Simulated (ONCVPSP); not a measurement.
Building the ONCV potential for copper (Cu) (LDA (Perdew-Zunger), scalar-relativistic).

```
Element                 : Cu
Generator               : ONCVPSP 4.0.1
Type                    : optimised norm-conserving Vanderbilt (ONCV)
Functional              : LDA (Perdew-Zunger)
Relativity              : scalar-relativistic
Frozen core             : [Ar]
Valence charge          : 11
Reference configuration : 3d9.5 (charge +1.5)
Partial waves           : s scattering state at 0.02 Ha: rc 1.30 bohr, ncon 4, nbas 9, qcut 5.4 1/bohr, 2 projectors, debl 1.6 Ha; p scattering state at 0.22 Ha: rc 1.25 bohr, ncon 4, nbas 8, qcut 5.4 1/bohr, 2 projectors, debl 2.1 Ha; 3d: rc 1.20 bohr, ncon 5, nbas 10, qcut 14.5 1/bohr, 2 projectors, debl 4 Ha
Local potential         : polynomial inside 0.90 bohr (lpopt 3, dvloc0 0 Ha)
Core correction         : none
```

All-electron outer shells of the reference configuration (LDA (Perdew-Zunger), scalar-relativistic, ld1.x):

```
shell  level (eV)  outermost node (bohr)  outermost maximum (bohr)
   3d      -21.54                      –                      0.60
```

(1) Does this generation succeed?

Results:

(1) No. ONCVPSP 4.0.1 stopped with "optimize: ERROR ps0norm > uunorm, code will stop": the continuity conditions at rc already need more norm inside rc than the all-electron wave has, so norm conservation cannot be met. It happened in the s channel.

The ONCVPSP run behind this lasted 0.41 s of wall time on one thread (processor not recorded).
